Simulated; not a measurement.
Reactions of C2H5BFN, SMILES `C=NB(C)F`.

Gas-phase electronic energies from the program, PBE0-D4/def2-TZVP geometries. CCSD(T)/CBS adds triple-zeta CCSD(T) − MP2 to the extrapolated MP2 energy (def2 sets, frozen cores). This one scheme is used for every species. Functionals use def2-TZVPP. Each species was taken in one conformer, which may not be the lowest.

```
                                                        reaction  PBE0-D4 (kcal/mol)
                                 `C=NB(C)F` + H₂ → `CBF` + `C=N`                16.2
                             `C=NB(C)F` + H₂O → `CB(O)F` + `C=N`               -14.3
                     `C=NB(C)F` + `C=CC` → `C=C(C)B(C)F` + `C=N`                16.1
`C=NB(C)F` + `F[CH]1[NH][AlH]1` → `C[C]1(F)[NH][AlH]1` + `C=NBF`                 7.1
           `C=NB(C)F` + `N[SiH](S)Cl` → `CN[SiH](S)Cl` + `C=NBF`                20.2
```

(1) Give the CCSD(T)/CBS values in the same order. (An estimate is asked.)

Largest T1 diagnostic: 0.015, for `F[CH]1[NH][AlH]1`.

Results:

(1) The calculation gave: 14.3, -15.6, 14.3, 6.6, 20.5 kcal/mol.

Wall times of runs on species here: PBE0-D4/def2-TZVP vibrational analysis (11 runs), 0.15 s to 4.3 min each. They ran on 2 to 4 threads of various AMD EPYC, Arm Neoverse and Intel Xeon processors (where recorded). Some shared hosts; development build.
